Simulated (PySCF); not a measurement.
Species: C₂H₄BNO₂.
Z-matrix (Å and degrees, PBE0-D3(BJ)/def2-SVP geometry), rows numbered from 1:
```
C 
O   1  1.4100
B   2  1.3389  1  122.79
O   3  1.3542  2  122.53  1     0.09
C   3  1.5644  2  117.46  1  -179.99
N   5  1.1585  3  176.97  2   179.84
H   1  1.0997  2  108.67  3  -127.87
H   1  1.1004  2  109.13  3   114.09
H   1  1.0997  2  111.99  3    -6.89
H   4  0.9617  3  113.98  2   179.58
```

Computed, not measured: PySCF 2.14.0, PBE0-D3(BJ)/def2-SVP geometry optimisation, gas phase.

Masses are those of the commonest isotopes; rigid-rotor values at the optimised geometry. The values belong to one conformer with, in the numbering `[CH3:1][O:2][B:3]([OH:4])[C:5]#[N:6]`, C1–O2–B3–O4 0°, O2–B3–O4–H 180°.

(1) What are A, B and C (GHz)?

(2) Classify the top.

(3) Is it planar, by Δ = Ic − Ia − Ib?

(4) Give the coordinates in the principal-axis frame, origin at the centre of mass.

(5) List the rotational levels J(Ka,Kc) to J = 4 (K).

(6) Which lines would a microwave search look for?

Answers

(1) Ia = 62.06, Ib = 226.85, Ic = 285.70 u·Å²; 505379 MHz·u·Å²/I gives 8143, 2228 and 1769 MHz, that is A = 8.1430, B = 2.2278, C = 1.7689 GHz.

(2) An asymmetric top. Ray's parameter κ = (2B − A − C)/(A − C) = -0.856; −1 is the prolate and +1 the oblate limit.

(3) Not planar: Δ = Ic − Ia − Ib = -3.21 u·Å². For a rigid frame Δ = −2 Σ m c², so Σ m c² = 1.60 u·Å² lies off the ab plane, practically all of it from hydrogen. The atom farthest from that plane is 0.95 Å away.

(4) The sense of each axis is arbitrary; atoms in the order of the calculation.
```csv
atom,mass (u),a (Å),b (Å),c (Å)
C1,12.000,2.302,0.497,0.000
O2,15.995,0.917,0.760,0.001
B3,11.009,-0.005,-0.211,0.000
O4,15.995,0.322,-1.526,0.000
C5,12.000,-1.508,0.221,0.000
N6,14.003,-2.637,0.482,0.000
H7,1.008,2.767,1.059,0.823
H8,1.008,2.735,0.848,-0.949
H9,1.008,2.519,-0.574,0.121
H10,1.008,-0.437,-2.117,0.005
```

(5) Above 0(0,0), as E/k:
J = 1: 1(0,1) 0.192, 1(1,1) 0.476, 1(1,0) 0.498
J = 2: 2(0,2) 0.574, 2(1,2) 0.837, 2(1,1) 0.903, 2(2,1) 1.755, 2(2,0) 1.756
J = 3: 3(0,3) 1.145, 3(1,3) 1.379, 3(1,2) 1.511, 3(2,2) 2.330, 3(2,1) 2.337, 3(3,1) 3.806, 3(3,0) 3.806
J = 4: 4(0,4) 1.900, 4(1,4) 2.100, 4(1,3) 2.320, 4(2,3) 3.097, 4(2,2) 3.115, 4(3,2) 4.575, 4(3,1) 4.576, 4(4,1) 6.637, 4(4,0) 6.637
Those of J = 1 are B + C, A + C and A + B.

(6) The dipole components are |μa| = 3.27 D, |μb| = 2.05 D, |μc| = 0.00 D. The squared components, which scale the intensities, stand as 1.00 : 0.39 : 0.00 (a : b : c). Some lines, for components of 0.1 D or more:

| type | branch | J(Ka,Kc) | MHz | lower level (cm⁻¹) |
| --- | --- | --- | --- | --- |
| a | Q | 1(1,0) ← 1(1,1) | 459 | 0.331 |
| a | Q | 2(1,1) ← 2(1,2) | 1377 | 0.582 |
| b | R | 2(0,2) ← 1(1,1) | 2053 | 0.331 |
| a | R | 1(0,1) ← 0(0,0) | 3997 | 0.000 |
| b | Q | 1(1,0) ← 1(0,1) | 6374 | 0.133 |
| b | Q | 2(1,1) ← 2(0,2) | 6859 | 0.399 |
| a | R | 2(1,2) ← 1(1,1) | 7535 | 0.331 |
| a | R | 2(0,2) ← 1(0,1) | 7968 | 0.133 |
| a | R | 2(1,1) ← 1(1,0) | 8452 | 0.346 |
| b | R | 1(1,1) ← 0(0,0) | 9912 | 0.000 |
| b | R | 2(1,2) ← 1(0,1) | 13450 | 0.133 |
| b | Q | 2(2,0) ← 2(1,1) | 17771 | 0.628 |
| b | Q | 2(2,1) ← 2(1,2) | 19122 | 0.582 |
| b | R | 2(2,1) ← 1(1,0) | 26198 | 0.346 |
| b | R | 2(2,0) ← 1(1,1) | 26682 | 0.331 |

Stationary, but not proved a minimum. Zero-point vibration and centrifugal distortion are left out. A rigid rotor knows nothing of internal rotation, which can split or shift real lines. Quadrupole hyperfine structure (11B, 14N) is left out.

The run took 35 s on Arm Neoverse V2, one thread, shared host with 96 logical CPUs at a one-minute load of 42, and the process peaked at 0.42 GiB of memory. This is the geometry optimisation.
